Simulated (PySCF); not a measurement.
A PySCF script (with the pyscf-properties extension) for the NMR shieldings of `C[CH2][GeH2][GeH2][SiH3]`, C2H12Ge2Si, on a GFN2-xTB geometry:

```python
import basis_set_exchange as bse
import numpy as np
from pyscf import gto, dft
from pyscf.prop import nmr

atoms = """
C    -1.986989    0.706798   -0.805071
C    -1.658110    0.670198    0.680393
Ge   -0.661898   -0.980129    1.156377
Ge    1.342808   -1.230964   -0.142376
Si    2.714596    0.638892   -0.498744
H    -2.610729   -0.143746   -1.076570
H    -1.072997    0.658151   -1.399566
H    -2.519751    1.618944   -1.071077
H    -1.054722    1.541546    0.944180
H    -2.575820    0.732477    1.266267
H    -1.605568   -2.154208    0.996026
H    -0.395606   -0.957046    2.648436
H     2.124190   -2.378490    0.463760
H     0.930043   -1.872025   -1.453075
H     1.956440    1.709459   -1.151678
H     3.210477    1.150691    0.779934
H     3.856638    0.301482   -1.347126
"""
names = dict.fromkeys(["C", "Ge", "Si", "H"], "pcSseg-1")
basis = {el: gto.basis.parse(bse.get_basis(n, elements=[el], fmt="nwchem")) for el, n in names.items()}
mol = gto.M(atom=atoms, basis=basis, charge=0, verbose=0)
mf = dft.RKS(mol, xc="PBE0")
mf.grids.level = 2
mf.grids.alignment = dft.numint.BLKSIZE   # the property module wants whole blocks of grid points
mf.conv_tol = 1e-9
mf.kernel()

calc = nmr.RKS(mf)   # GIAO
C = mf.mo_coeff
Co = C[:, mf.mo_occ > 0]
resp = mf.gen_response(singlet=True, hermi=2)
def vind(x):   # induced exchange potential for any number of trial vectors
    d = np.einsum("pi,xij,qj->xpq", C, 2 * x.reshape(-1, C.shape[1], Co.shape[1]), Co, optimize=True)
    return np.einsum("xpq,pi,qj->xij", resp(d - d.transpose(0, 2, 1)), C, Co, optimize=True).ravel()
mo1, _ = nmr.rhf.solve_mo1(calc, with_cphf=vind)
sigma = calc.kernel(mo1)
for i, s in enumerate(sigma):   # ppm
    w = np.linalg.eigvalsh((s + s.T) / 2)
    print("%2d %-2s iso %8.1f  s11 %8.1f  s22 %8.1f  s33 %8.1f" % (i, mol.atom_pure_symbol(i), w.mean(), *w))
```

Problem. Give the expected output.

Solution. 
```
 0 C  iso    172.1  s11    163.5  s22    166.4  s33    186.4
 1 C  iso    177.5  s11    172.4  s22    178.1  s33    182.0
 2 Ge iso   1539.6  s11   1449.4  s22   1505.2  s33   1664.1
 3 Ge iso   1731.0  s11   1702.7  s22   1716.6  s33   1773.7
 4 Si iso    459.8  s11    449.8  s22    457.3  s33    472.2
 5 H  iso     30.6  s11     26.1  s22     28.8  s33     37.0
 6 H  iso     30.7  s11     24.6  s22     32.4  s33     35.0
 7 H  iso     30.2  s11     25.0  s22     26.8  s33     38.8
 8 H  iso     30.8  s11     26.5  s22     28.6  s33     37.3
 9 H  iso     30.6  s11     24.7  s22     28.2  s33     38.7
10 H  iso     27.8  s11     21.1  s22     22.5  s33     39.8
11 H  iso     27.7  s11     20.7  s22     22.4  s33     40.0
12 H  iso     28.5  s11     21.2  s22     22.9  s33     41.5
13 H  iso     28.4  s11     21.3  s22     23.3  s33     40.6
14 H  iso     28.0  s11     23.5  s22     27.1  s33     33.5
15 H  iso     28.1  s11     24.1  s22     25.9  s33     34.3
16 H  iso     28.0  s11     23.8  s22     25.2  s33     34.9
```

These numbers come from an equivalent density-fitted implementation of the same equations, which agrees with the script to about 0.01 ppm for H and up to a few tenths of a ppm for heavy atoms, so last digits may differ.

Relativistic effects, spin–orbit coupling among them, are left out; they matter for Ge and for the light atoms bonded to it.

Size and cost of the density-fitted run: 200 basis functions, 52 s wall time on 1 thread of an Intel Xeon Platinum 8259CL, shared host; peak memory 0.84 GiB.
